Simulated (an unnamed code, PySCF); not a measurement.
Ways to break one bond of C[SiH](Cl)O[SiH3]:

A. C[SiH](Cl)O[SiH3] -> [SiH3]O[SiH]Cl + [CH3] (CH3)
B. C[SiH](Cl)O[SiH3] → C[SiH]O[SiH3] + Cl atom

Quantity: bond dissociation energy (enthalpy at 298 K, with B3LYP-D3(BJ) rigid-rotor harmonic-oscillator terms), kJ/mol. Geometries: B3LYP-D3(BJ)/def2-TZVP minima from the unnamed code, one conformer each, not searched for the lowest. Frequencies are from the unnamed code or PySCF. Valence correlation only, unless marked. Open shells are spin-unrestricted. No spin-orbit coupling. Non-relativistic. CBS marks a two-point X^-3 extrapolation of the correlation energy; Hartree-Fock from the larger set.

|  | BHLYP-D4/def2-TZVPD (unnamed code + dftd4) | MP2/cc-pV(Q+d)Z (unnamed code) | SCS-MP2/cc-pwCVTZ (unnamed code) | CCSD(T)/CBS(cc-pV(T+d)Z,cc-pV(Q+d)Z) (unnamed code) |
|---|---|---|---|---|
| A | 373.4 | 406.1 | 397.9 | 397.9 |
| B | 471.3 | 512.3 | 489.9 | 500.4 |
